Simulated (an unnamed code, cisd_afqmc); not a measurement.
System: CHO$_{2}$, charge 0, doublet.
wB97X-D3(BJ)/def2-SVP geometry:
```xyz
4

O      0.4116     0.6352     0.8730
C     -0.2428     0.0331    -0.0681
O     -0.1330    -0.7793    -0.9111
H     -0.7724     0.9542     0.7136
```
Charge 0, spin multiplicity 2.

Total energies in cc-pVDZ, 17 correlated electrons, 3 frozen orbitals. Radicals and triplets start from unrestricted determinants; spin-orbit coupling is neglected. Cores are frozen in correlated methods. No relativity. AFQMC/CISD: phaseless, guided by CISD from CCSD amplitudes; bars are statistical, one sigma. Outlying blocks are dropped, and bars are widened where a walk drifts. Over all cases where full CI ran beside it in this data, AFQMC minus full CI had a median of +0.1 mEh and passed +0.4 mEh in a tenth of the cases. The UHF reference of CHO2 (saddle point or complex, doublet) is spin-contaminated (<S^2> up to 0.04 over the pure value in the sets run).

```
method         program         energy (Eh)  minus AFQMC/CISD (mEh)
----------  ----------  ------------------  ----------------------
HF             unnamed          -188.06759             523.5 ± 0.4
MP2            unnamed          -188.56131              29.8 ± 0.4
CCSD           unnamed          -188.56980              21.3 ± 0.4
CCSD(T)        unnamed          -188.58889               2.2 ± 0.4
AFQMC/CISD  cisd_afqmc  -188.5911 ± 0.0004                     0.0
```

The unnamed code is a quantum-chemistry and plane-wave program.
